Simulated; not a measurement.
Consider the ligand exchange at a Zn–C bond: `[CH3][Zn][CH2]S` + PH₃ → `[CH3][Zn][PH2]` + CH₃SH.

Computed with an electronic-structure code on PBE0-D4/def2-TZVP structures; ΔE is electronic, products minus reactants. CCSD(T)/CBS is the MP2 limit (def2-TZVPP, def2-QZVPP) plus CCSD(T) − MP2 in def2-TZVPP, frozen cores. This one scheme is used for every species. DFT in def2-TZVPP. B3LYP here is the variant with VWN-RPA as its local correlation; programs differ in this. Scalar relativity is left out up to krypton. One conformer a species, not always the lowest.

**Question.** Is it downhill or uphill in electronic energy at CCSD(T)/CBS, and by how much? (Best estimate.)

**Answer.** Computed: Downhill: ΔE = -0.73 eV.

**Question.** What do these levels give: PBE-D4, r2SCAN-D4, PBE0-D4, B3LYP-D4, ωB97X-V, B2PLYP, PBE0, B3LYP, HF/def2-TZVPP, SCS-MP2/def2-TZVPP, CCSD/def2-TZVPP, HF/CBS(def2)? (Best estimate.)

**Answer.** Computed: PBE-D4 -0.76, r2SCAN-D4 -0.76, PBE0-D4 -0.79, B3LYP-D4 -0.74, ωB97X-V -0.74, B2PLYP -0.74, PBE0 -0.80, B3LYP -0.77, HF/def2-TZVPP -0.84, SCS-MP2/def2-TZVPP -0.68, CCSD/def2-TZVPP -0.71, HF/CBS(def2) -0.85 eV.

Largest T1 diagnostic among the species: 0.014.

In def2-TZVPP, CCSD(T) changes the Hartree–Fock value by +0.15 eV (the triples alone add +0.02 eV) and MP2 by +0.16 eV. From PBE to PBE0 (25 % exact exchange), in def2-TZVPP and without D4, ΔE moves by −0.03 eV.

Wall times of runs on species here (4 to 10 atoms): CCSD(T)/def2-TZVPP single point (2 runs), 1 to 1.4 s each; PBE0-D4/def2-TZVP relaxation (4 runs), 2.5 to 33 s each. They ran on 2 to 4 threads of various AMD EPYC, Arm Neoverse and Intel Xeon processors (where recorded). Some hosts were shared, so the times are rough. The program was a development build.
